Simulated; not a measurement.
Other settings, tried on Cu5H5 (the lowest singlet isomer of a short search).

```yaml
crystal:
  periodic: [false, false, false]
  atoms:
    - {symbol: Cu, position_ang: [1.819165, 0.879145, 0.003015]}
    - {symbol: Cu, position_ang: [-1.286895, -1.070951, -1.120759]}
    - {symbol: Cu, position_ang: [0.356193, 0.680168, 1.864212]}
    - {symbol: Cu, position_ang: [-1.688803, -0.258995, 1.080136]}
    - {symbol: Cu, position_ang: [0.811331, -0.220742, -1.838811]}
    - {symbol: H, position_ang: [-0.247143, -1.335995, -2.327847]}
    - {symbol: H, position_ang: [-1.135584, 0.434613, 2.426001]}
    - {symbol: H, position_ang: [1.914676, 1.016035, 1.607901]}
    - {symbol: H, position_ang: [1.981215, 0.869193, -1.605081]}
    - {symbol: H, position_ang: [-2.524145, -0.992482, -0.088777]}
basis:
  gaussian: {orbitals: cc-pVDZ}
hamiltonian: {xc: {name: HF}, dispersion: d4}
scf: {lower_state_search: light}
```

```sh
$ dft run in.yaml --threads 4 --pin off --events-out ev --progress --plain --max-ram 4787MiB
```

It prints (some lines left out):

```
Functional definition: HF
2540 factors; integrals over basis functions are off by at most 5.6e-4 eV
mean field evaluation 1: about -223057.0700 eV, gradient 1.2e2 eV
mean field evaluation 2: about -223057.0792 eV, gradient 1.2e2 eV
mean field evaluation 4: about -223072.9462 eV, gradient 8.0e0 eV
mean field evaluation 8: about -223073.1526 eV, gradient 2.9e-1 eV
mean field -223073.15341086 eV, -8197.7871834349 hartree, gradient 6.8e-6 eV, S^2 0.000000; 0 other end points of the search recorded, 0 dependent functions left out
reference -223073.15341086 eV, -8197.7871834349 hartree; 75, 75 occupied and 165, 165 virtual orbitals, 2540 factors
Total energy: -223074.28719308 eV, -8197.8288491631 hartree
```

Run time 13 s (4 threads of Arm Neoverse V2 on a shared host), peak host memory 1.4 GiB.
